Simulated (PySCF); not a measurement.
Species: C₃H₁₆Si₄.
Atom-mapped SMILES: `[CH3:1][CH:2]([CH3:3])[Si:4]([SiH3:5])([SiH3:6])[SiH3:7]` (hydrogens: H8, H9, H10 on C1; H11 on C2; H12, H13, H14 on C3; H15, H16, H17 on Si5; H18, H19, H20 on Si6; H21, H22, H23 on Si7)

The same species was optimised twice, with GFN2-xTB and with PBE0-D3(BJ)/def2-SVP (PySCF), and the same property calculations (PySCF, gas phase) were run on both structures.

```tsv
coordinate	GFN2-xTB	PBE0-D3(BJ)/def2-SVP	change
C2–Si4 (Å)	1.941	1.916	-0.025
Si4–Si6 (Å)	2.343	2.346	+0.003
C1–C2 (Å)	1.524	1.527	+0.003
C2–C3 (Å)	1.524	1.527	+0.003
Si4–Si5 (Å)	2.345	2.347	+0.002
Si4–Si7 (Å)	2.344	2.345	+0.001
C2–Si4–Si7 (°)	105.8	111.0	+5.2
C2–Si4–Si6 (°)	106.5	111.2	+4.7
Si6–Si4–Si7 (°)	112.2	107.7	-4.5
Si5–Si4–Si7 (°)	112.2	107.9	-4.3
Si5–Si4–Si6 (°)	111.7	107.6	-4.1
C2–Si4–Si5 (°)	108.0	111.2	+3.2
C1–C2–C3 (°)	110.1	112.0	+1.9
C1–C2–Si4 (°)	111.8	111.4	-0.4
C1–C2–Si4–Si5 (°)	66	63	-3
```

Rotational constants: A = 936.6, B = 907.5, C = 807.0 MHz (GFN2-xTB) against A = 966.9, B = 887.4, C = 798.3 MHz (PBE0-D3(BJ)/def2-SVP). Atoms that the bonding makes alike are paired by their places after alignment.

On the GFN2-xTB structure: HOMO (eV) -7.98 [PBE0/pcSseg-1]; LUMO (eV) -0.72 [PBE0/pcSseg-1]; dipole (D) 1.17 [PBE0/pcSseg-1]; GIAO shielding of C1/C3 (mean) (ppm) 161.7 [PBE0/pcSseg-1]; GIAO shielding of C2 (ppm) 166.6 [PBE0/pcSseg-1]; GIAO shielding of Si4 (ppm) 429.3 [PBE0/pcSseg-1]; GIAO shielding of Si5/Si6/Si7 (mean) (ppm) 462.4 [PBE0/pcSseg-1].

Problem. What do these properties become on the PBE0-D3(BJ)/def2-SVP structure?

Solution. 
```
                                    property          level  on GFN2-xTB  on PBE0-D3(BJ)/def2-SVP  change
                                   HOMO (eV)  PBE0/pcSseg-1        -7.98                    -7.82   +0.16
                                   LUMO (eV)  PBE0/pcSseg-1        -0.72                    -0.36   +0.36
                                  dipole (D)  PBE0/pcSseg-1         1.17                     1.22   +0.05
energy, GFN2-xTB geometry as zero (kcal/mol)  PBE0/pcSseg-1          0.0                     -4.3    -4.3
        GIAO shielding of C1/C3 (mean) (ppm)  PBE0/pcSseg-1        161.7                    161.3    -0.4
                  GIAO shielding of C2 (ppm)  PBE0/pcSseg-1        166.6                    169.8    +3.2
                 GIAO shielding of Si4 (ppm)  PBE0/pcSseg-1        429.3                    432.7    +3.4
  GIAO shielding of Si5/Si6/Si7 (mean) (ppm)  PBE0/pcSseg-1        462.4                    457.8    -4.6
```

The heavy atoms differ by 0.094 Å rms after alignment (one structure mirrored). Among the bonds compared C2–Si4 changes most (-0.025 Å). Changes are differences of the printed values. Neither structure is proved a minimum here.

Shape of the structure used: `[CH3:1][CH:2]([CH3:3])[Si:4]([SiH3:5])([SiH3:6])[SiH3:7]`: C1–C2–Si4–Si5 63°.

Wall times with 23 atoms in the input: PBE0/pcSseg-1 NMR shielding (2 runs), 46 s to 1.9 min each; PBE0-D3(BJ)/def2-SVP geometry optimisation, 7.6 min. They ran on one thread of Arm Neoverse N1 or Arm Neoverse V2. Each time covers all that its run computed. The hosts were shared, so the times are rough.
